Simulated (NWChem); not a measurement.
```tsv
	SMILES	formula	geometry optimised at
A	CC(C)N	C3H9N	PBE0/def2-SVP
B	[CH3][Al]([CH3])[CH3]	C3H9Al	PBE0/def2-SVP
C	C[SiH](C)C	C3H10Si	PBE0/def2-SVP
D	[Ge]=[S]	GeS, singlet	PBE0/def2-SVP
```

**Question.** Rank by dipole moment, lowest first, as NWChem gives it at B3LYP/6-31G*. Flexible species stand in one conformer each, which need not be the lowest.

**Answer.** B (0.00 D), C (0.62 D), A (1.31 D), D (2.04 D)
